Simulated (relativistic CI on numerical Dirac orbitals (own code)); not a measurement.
## Forbidden transitions in Og30+

Calculated at this level of theory: Dirac-Coulomb-Breit CI, KLI orbitals optimised for each configuration, model QED (radiative potential, 1s self-energy scaled to tabulated hydrogen-like ionisation energies up to Z = 110 and extrapolated), unscaled Slater integrals (own radial code, finite nucleus).

CI space (outside the closed core [Kr] 4d10 4f14 5p6 5d10): 5s2 5f8 6s2, 5s2 5f10, 5s2 5f9 6s, 5s2 5f8 6s 6p, 5s2 5f6 6s2 6p2, 5s2 5f7 6s2 7s, 5s 5f9 6s2, 5f10 6s2. The list is cut by size and lacks configurations that can hold low levels.

```csv
λ vac (Å),Lower,Upper,Type,A (s⁻¹),E lower (cm⁻¹),E upper (cm⁻¹)
778.47,5s2 5f8 6s2 3P_2 [3],5s2 5f8 6s2 3F_3 [36],M1,2.84e+03,28586.1,157043.0
909.20,5s2 5f8 6s2 5G_6 [1],5s2 5f8 6s2 3H_5 [16],M1,5.16e+03,0.0,109986.2
951.79,5s2 5f8 6s2 3P_2 [3],5s2 5f8 6s2 3F_2 [25],M1,7.32e+03,28586.1,133651.7
968.86,5s2 5f8 6s2 3F_4 [2],5s2 5f8 6s2 3H_5 [16],M1,5.10e+03,6772.2,109986.2
970.29,5s2 5f8 6s2 5G_6 [1],5s2 5f8 6s2 3G_5 [12],M1,7.89e+03,0.0,103062.4
979.19,5s2 5f8 6s2 3F_4 [2],5s2 5f8 6s2 3F_3 [15],M1,3.60e+03,6772.2,108897.5
1010.8,5s2 5f8 6s2 3P_2 [3],5s2 5f8 6s2 5D_3 [22],M1,2.94e+03,28586.1,127519.2
1062.5,5s2 5f8 6s2 5G_6 [1],5s2 5f8 6s2 3I_7 [11],M1,5.39e+03,0.0,94115.9
1065.8,5s2 5f8 6s2 7F_5 [5],5s2 5f8 6s2 7F_5 [38],M1,1.22e+04,66605.0,160433.1
1075.8,5s2 5f8 6s2 7F_6 [6],5s2 5f8 6s2 3I_6 [41],M1,1.68e+03,71353.5,164307.9
1122.6,5s2 5f8 6s2 7F_6 [6],5s2 5f8 6s2 7F_5 [38],M1,5.39e+03,71353.5,160433.1
1135.3,5s2 5f8 6s2 3P_0 [4],5s2 5f8 6s2 3P_1 [30],M1,6.18e+03,57377.5,145456.8
1154.5,5s2 5f8 6s2 3P_2 [3],5s2 5f8 6s2 3F_2 [18],M1,5.60e+03,28586.1,115206.7
1179.8,5s2 5f8 6s2 7F_6 [6],5s2 5f8 6s2 7F_6 [35],M1,2.47e+04,71353.5,156113.2
1227.9,5s2 5f8 6s2 7F_3 [7],5s2 5f8 6s2 7F_2 [33],M1,2.11e+04,73763.7,155204.5
1245.2,5s2 5f8 6s2 3P_2 [3],5s2 5f8 6s2 3F_3 [15],M1,2.25e+03,28586.1,108897.5
1249.7,5s2 5f8 6s2 3F_4 [2],5s2 5f8 6s2 5D_4 [9],M1,1.26e+04,6772.2,86793.7
1264.4,5s2 5f8 6s2 7F_5 [5],5s2 5f8 6s2 7F_4 [31],M1,1.87e+04,66605.0,145693.7
1335.8,5s2 5f8 6s2 5D_1 [8],5s2 5f8 6s2 7F_0 [40],M1,2.50e+04,86505.6,161365.9
1358.0,5s2 5f8 6s2 5D_4 [9],5s2 5f8 6s2 7F_5 [38],M1,4.08e+03,86793.7,160433.1
1390.2,5s2 5f8 6s2 7F_3 [7],5s2 5f8 6s2 7F_4 [31],M1,5.91e+03,73763.7,145693.7
1401.5,5s2 5f8 6s2 5G_6 [1],5s2 5f8 6s2 7F_6 [6],M1,1.35e+04,0.0,71353.5
1455.6,5s2 5f8 6s2 5D_1 [8],5s2 5f8 6s2 7F_2 [33],M1,5.96e+03,86505.6,155204.5
1492.7,5s2 5f8 6s2 3F_4 [2],5s2 5f8 6s2 7F_3 [7],M1,1.13e+04,6772.2,73763.7
1501.4,5s2 5f8 6s2 5G_6 [1],5s2 5f8 6s2 7F_5 [5],M1,7.53e+03,0.0,66605.0
1647.3,5s2 5f8 6s2 7F_5 [5],5s2 5f8 6s2 3F_4 [21],M1,2.45e+03,66605.0,127310.3
1667.3,5s2 5f8 6s2 7F_6 [6],5s2 5f8 6s2 3H_6 [23],M1,1.25e+03,71353.5,131330.6
1671.3,5s2 5f8 6s2 3F_4 [2],5s2 5f8 6s2 7F_5 [5],M1,2.91e+03,6772.2,66605.0
1726.5,5s2 5f8 6s2 3P_2 [3],5s2 5f8 6s2 5D_1 [8],M1,9.99e+03,28586.1,86505.6
2213.5,5s2 5f8 6s2 3P_2 [3],5s2 5f8 6s2 7F_3 [7],M1,1.80e+03,28586.1,73763.7
```

Terms are leading LS components. Brackets give the number of a level in order of energy, since labels repeat. The list gives strong lines, with weight on those to low levels, among the lowest 400 of 9554 levels, so that lines to higher ones, which can be the strongest, are missing. Levels whose partners in the same complex of configurations lie outside the list can be far off, and so can their lines. Rates are taken at the computed energies, electric ones in the length gauge.

At this charge transitions that keep the count of f electrons are usually good to a few per cent. Terms inside the open d or f shell come out 10 to 20 % too wide with unscaled integrals. Levels that differ in their count of f electrons can be misplaced by several ten thousand cm⁻¹, since the correlation energy of f electrons is missing or only estimated; rates across such gaps can be off by orders of magnitude.

LS names give the leading component of a level, which can be under half, so a name can repeat, a term be missing and a line seem to break the LS rules.

The calculation behind this needed 32 s of wall time on one thread (processor not recorded).
